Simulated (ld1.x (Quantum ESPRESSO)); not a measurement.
## PBE ultrasoft dataset for Eu (Z = 63), scalar-relativistic all-electron reference.

Eu (Z = 63), ultrasoft, made with ld1.x (Quantum ESPRESSO) 7.5 (PBE, scalar-relativistic). Core [Kr] 4d10 4f7, reference 5s2 5p6 5d1 6s1 6p0. Waves: 5s (bound): rcut 1.80, rcutus 2.00 bohr; 6s (bound): rcut 1.80, rcutus 2.00 bohr; 5p (bound): rcut 2.75, rcutus 3.35 bohr; 6p (bound, empty): rcut 2.75, rcutus 3.35 bohr; 5d (bound): rcut 2.15, rcutus 2.65 bohr; 5d channel at 1.2 Ry: rcut 2.15, rcutus 2.65 bohr. Local part: all-electron potential smoothed inside 3.10 bohr (lloc = -1). Core correction: none. Augmentation charge: built from norm-conserving waves at rcut, not smoothed further.

All-electron outer shells of the reference configuration (PBE, scalar-relativistic, ld1.x):

| shell | level (eV) | outermost node (bohr) | outermost maximum (bohr) |
| --- | --- | --- | --- |
| 4d | -133.91 | 0.27 | 0.57 |
| 5s | -43.63 | 0.67 | 1.23 |
| 5p | -22.81 | 0.72 | 1.41 |
| 6s | -3.30 | 1.67 | 3.69 |
| 4f | -1.77 | – | 0.60 |
| 6p | -1.08 | 2.04 | 5.18 |
| 5d | -1.07 | 0.82 | 2.24 |

Q: Is a potential produced?

A: No. ld1.x (Quantum ESPRESSO) 7.5 stopped with "chargeps: negative rho": the pseudo-density turned negative during the self-consistent test, most likely because a state had been found with a wrong node count and its wave set to zero before. Before that it printed "Warning: n=2, l=1 expected 0 nodes, found 1".

Cost: the calculation behind this lasted 0.63 s of wall time on one thread (processor not recorded).
